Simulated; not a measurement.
Reactions of `[GeH3][O]C[TeH]`.

Gas-phase electronic energies from the program, PBE0-D4/def2-TZVP geometries. CCSD(T)/CBS is the MP2 limit (def2-TZVPP, def2-QZVPP) plus CCSD(T) − MP2 in def2-TZVPP, frozen cores. This one scheme is used for every species. Elements past krypton have def2 core potentials. For Ge, Se, Te outer-core shells are correlated without core-valence functions, which leaves a few kJ/mol of doubt a bond. Scalar relativity is left out up to krypton. Each species was taken in one conformer, which may not be the lowest.

```json
{"reaction": "`[GeH3][O]C[TeH]` + `CO[SiH2]N` → `CO[SiH2][NH][GeH3]` + `OC[TeH]`", "CCSD(T)/CBS(def2) (kJ/mol)": "?"}
{"reaction": "`[GeH3][O]C[TeH]` + `BSC` → `CSB[TeH]` + `C[O][GeH3]`", "CCSD(T)/CBS(def2) (kJ/mol)": "-93"}
{"reaction": "`[GeH3][O]C[TeH]` + PH₃ → `P[TeH]` + `C[O][GeH3]`", "CCSD(T)/CBS(def2) (kJ/mol)": "?"}
{"reaction": "`[GeH3][O]C[TeH]` → `OC[TeH]` + `[GeH2]`", "CCSD(T)/CBS(def2) (kJ/mol)": "188"}
{"reaction": "`[GeH3][O]C[TeH]` + `[GeH3][SeH]` → `[GeH3][Se][GeH3]` + `OC[TeH]`", "CCSD(T)/CBS(def2) (kJ/mol)": "-46"}
{"reaction": "`[GeH3][O]C[TeH]` + H₂ → `C[O][GeH3]` + H₂Te", "CCSD(T)/CBS(def2) (kJ/mol)": "-50"}
{"reaction": "`[GeH3][O]C[TeH]` + `NCS` → `SC[NH][GeH3]` + `OC[TeH]`", "CCSD(T)/CBS(def2) (kJ/mol)": "6"}
{"reaction": "`[GeH3][O]C[TeH]` + `C1[O][AlH][SiH2]1` → `[TeH]C1[O][AlH][SiH2]1` + `C[O][GeH3]`", "CCSD(T)/CBS(def2) (kJ/mol)": "-14"}
```

(1) Fill in the missing values. (An estimate is asked.)

Largest T1 diagnostic: 0.016, for `C1[O][AlH][SiH2]1`.

## Answers

(1) Computed: `[GeH3][O]C[TeH]` + `CO[SiH2]N` → `CO[SiH2][NH][GeH3]` + `OC[TeH]`: +10.6 kJ/mol; `[GeH3][O]C[TeH]` + PH₃ → `P[TeH]` + `C[O][GeH3]`: -64.6 kJ/mol.

Wall times of runs on species here (2 to 14 atoms): PBE0-D4/def2-TZVPP single point (18 runs), 0.05 to 15 s each on 2 to 4 threads, plus one NVIDIA H100 GPU for one of the runs; PBE0-D4/def2-TZVP vibrational analysis (13 runs), 0.15 s to 2.4 min each on 2 to 4 threads. They ran on various AMD EPYC, Arm Neoverse and Intel Xeon processors (where recorded). Some hosts and some GPUs were shared with other jobs. The program was a development build.
